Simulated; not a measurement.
Reactions of `[NH2][Ga]([F])[F]`.

Program: an electronic-structure code. Geometries: PBE0-D4/def2-TZVP. ΔE: electronic, gas phase. CCSD(T)/CBS is the MP2 limit (def2-TZVPP, def2-QZVPP) plus CCSD(T) − MP2 in def2-TZVPP, frozen cores. This one scheme is used for every species. Elements past krypton have def2 core potentials. For Br, Ga, I, Zr outer-core shells are correlated without core-valence functions, which leaves a few kJ/mol of doubt a bond. Scalar relativity is left out up to krypton. Each species was taken in one conformer, which may not be the lowest.

```tsv
reaction	MP2/CBS(def2) (kcal/mol)	CCSD(T)/CBS(def2) (kcal/mol)
`[NH2][Ga]([F])[F]` + `FC1BN1` → `[NH2][Ga]([F])[C]1(F)BN1` + H–F	18.9	19.2
`[NH2][Ga]([F])[F]` + CH₃OH → `C[O][Ga]([NH2])[F]` + H–F	4.9	5.4
`[NH2][Ga]([F])[F]` + HI → `[F][Ga]([F])[I]` + NH₃	-20.2	-19.2
`[NH2][Ga]([F])[F]` + `[F][Zr]([F])([F])[SH]` → `[NH2][Ga]([F])[SH]` + `[F][Zr]([F])([F])[F]`	-23.7	-23.8
`[NH2][Ga]([F])[F]` + HBr → `[F][Ga]([F])[Br]` + NH₃	-17.4	-17.2
`[NH2][Ga]([F])[F]` + `[F][GaH][O][SiH3]` → `[F][GaH][F]` + `[NH2][Ga]([F])[O][SiH3]`	-0.1	-0.1
`[NH2][Ga]([F])[F]` + H₂ → `[F][GaH][F]` + NH₃	5.2	3.6
`[NH2][Ga]([F])[F]` + `O[SiH3]` → `[NH2][Ga]([F])[O][SiH3]` + H–F	0.2	0.6
`[NH2][Ga]([F])[F]` + CH₃SH → `C[S][Ga]([F])[F]` + NH₃	-11.1	-10.9
```

Largest T1 diagnostic: 0.018, for `[F][Zr]([F])([F])[SH]`.

Wall times of runs on species here: PBE0-D4/def2-TZVP vibrational analysis (19 runs), 0.15 s to 3.8 min each. They ran on 2 to 4 threads of various AMD EPYC, Arm Neoverse and Intel Xeon processors (where recorded), plus one NVIDIA H100 GPU for 2 of the runs. Some shared hosts and GPUs; development build.
